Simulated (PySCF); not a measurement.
# Vertical excitation energies

Species: C5H12GeOS.
Numbering: `[GeH3:1][O:2][C@@H:3]1[CH2:4][CH2:5][CH2:6][CH2:7][S:8]1` (hydrogens: H9, H10, H11 on Ge1; H12 on C3; H13, H14 on C4; H15, H16 on C5; H17, H18 on C6; H19, H20 on C7)

Structure used (PBE0-D3(BJ)/def2-SVP), in Å, numbered top down from 1:
```xyz
20
C5H12GeOS angstrom
Ge     3.370   -0.598    0.144
O      2.059    0.614    0.371
C      0.815    0.409   -0.198
C     -0.051    1.639   -0.010
C     -1.415    1.513   -0.681
C     -2.240    0.326   -0.190
C     -1.527   -1.005   -0.373
S      0.025   -1.075    0.568
H      3.228   -1.736    1.166
H      4.650    0.212    0.386
H      3.281   -1.120   -1.303
H      0.896    0.183   -1.284
H     -0.156    1.813    1.074
H      0.502    2.498   -0.427
H     -1.272    1.422   -1.774
H     -1.982    2.444   -0.527
H     -3.200    0.297   -0.733
H     -2.479    0.455    0.879
H     -1.315   -1.196   -1.440
H     -2.137   -1.844   -0.007
```

Theory: TDDFT PBE0/def2-SVPD, vertical, gas phase, core orbitals frozen in the response (PySCF 2.14.0, density-fitted response routines). The PBE0/def2-SVPD calculation is non-relativistic and has no spin–orbit coupling, an omission that weighs most on germanium.

| state | λ (nm) | E (eV) | f | main configurations (H = HOMO, L = LUMO) |
| --- | --- | --- | --- | --- |
| S1 | 247.2 | 5.02 | 0.0033 | H→L (84%) |
| S2 | 214.8 | 5.77 | 0.022 | H→L+1 (54%), H→L+2 (36%) |
| S3 | 210.5 | 5.89 | 0.0053 | H→L+1 (42%), H→L+2 (35%), H→L (10%) |
| S4 | 198.2 | 6.26 | 0.027 | H→L+3 (75%), H→L+2 (12%) |
| S5 | 197.0 | 6.29 | 0.0069 | H-1→L (93%) |
| S6 | 195.3 | 6.35 | 0.032 | H→L+4 (77%), H→L+5 (8%) |
| S7 | 185.5 | 6.68 | 0.019 | H→L+5 (72%), H→L+4 (8%) |
| S8 | 181.6 | 6.83 | 0.0097 | H→L+6 (82%), H→L+5 (10%) |
| S9 | 176.2 | 7.04 | 0.016 | H→L+7 (86%) |
| S10 | 175.8 | 7.05 | 0.012 | H-1→L+1 (96%) |

Triplets, Tamm–Dancoff:

```tsv
state	E (eV)	λ (nm)	main configurations (H = HOMO, L = LUMO)
T1	4.65	266.7	H→L (66%), H→L+2 (12%), H→L+3 (9%)
T2	5.64	219.8	H→L+2 (46%), H→L+1 (28%), H→L (15%)
T3	5.80	213.9	H→L+1 (64%), H→L (13%), H→L+2 (9%)
T4	5.89	210.6	H-1→L (88%)
```

The lowest singlet lies at 5.02 eV (247 nm, ultraviolet) and is very weak; its leading configuration is HOMO→LUMO (84%). The most intense listed level is S6 at 6.35 eV (195 nm, f = 0.032), 1.33 eV above S1. Löwdin shares by element: HOMO sulfur 67%, carbon 17% or more (atoms not listed hold the other 16%); LUMO germanium 32%, sulfur 15%, oxygen 11%, hydrogen 10% or more (atoms not listed hold the other 33%). The listed states span 2.04 eV, and the widest gap between neighbours is 0.76 eV (S1 to S2). The oscillator strengths of these states sum to 0.152; summed over the whole spectrum of an exact calculation they would give the number of electrons, 98 (Thomas–Reiche–Kuhn). Of the 10 states listed, 6 reach f = 0.01 and none stays under 0.0005. All these states lie below the vertical ionisation energy of 8.26 eV (ΔSCF). The window holds the lowest 10 singlets.

One conformer stands for the species.

Run time: the TDDFT PBE0/def2-SVPD run behind this (20 atoms in its input) took 5.5 min of wall time on one thread of Arm Neoverse N1, with a peak memory of 1.2 GiB. The host was shared, so the time is rough.
